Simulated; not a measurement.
`C=CSCC` and `CBSCC` differ in one atom or group.

PBE0-D4/def2-TZVP geometries, multiplicity 1. Each molecule was computed in one conformer, which needn't be the lowest.

| property | `C=CSCC` |
| --- | --- |
| LUMO energy (PBE/def2-TZVPP) / eV | -0.79 |
| HOMO energy (ωB97M-V/def2-TZVPP) / eV | -8.28 |
| HOMO energy (PBE0/def2-TZVPP) / eV | -6.17 |
| size of the dipole moment (ωB97M-V/def2-TZVPP) / D | 1.17 |
| LUMO energy (ωB97M-V/def2-TZVPP) / eV | 2.17 |
| HOMO–LUMO gap (ωB97M-V/def2-TZVPP) / eV | 10.45 |

What does the change do to each property? (An estimate is asked.)

The calculation gave: 
```
                                          property  `CBSCC`  shift
                 LUMO energy (PBE/def2-TZVPP) / eV    -1.55  -0.76
             HOMO energy (ωB97M-V/def2-TZVPP) / eV    -9.59  -1.31
                HOMO energy (PBE0/def2-TZVPP) / eV    -7.40  -1.23
size of the dipole moment (ωB97M-V/def2-TZVPP) / D     1.18   0.01
             LUMO energy (ωB97M-V/def2-TZVPP) / eV     1.30  -0.87
           HOMO–LUMO gap (ωB97M-V/def2-TZVPP) / eV    10.89   0.44
```

With PBE0 the HOMO falls by 1.23 eV and the LUMO falls by 0.78 eV, so the gap widens by about 0.45 eV. PBE moves the HOMO by -1.15 eV and ωB97M-V by -1.31 eV. Dipoles are sizes alone; their direction can turn.

Positive LUMOs are unbound, so they and the gaps depend on the basis.

Wall times of runs on species here (13 to 14 atoms): PBE0-D4/def2-TZVPP single point (2 runs), 4.2 to 6.5 s each on 2 to 4 threads, plus one NVIDIA H100 GPU for one of the runs; PBE0-D4/def2-TZVP relaxation (2 runs), 29 to 33 s each on 2 to 4 threads, plus one NVIDIA H100 GPU for one of the runs. They ran on AMD EPYC 7R13 or Arm Neoverse V1. The hosts and some GPUs were shared, and the program was a development build.
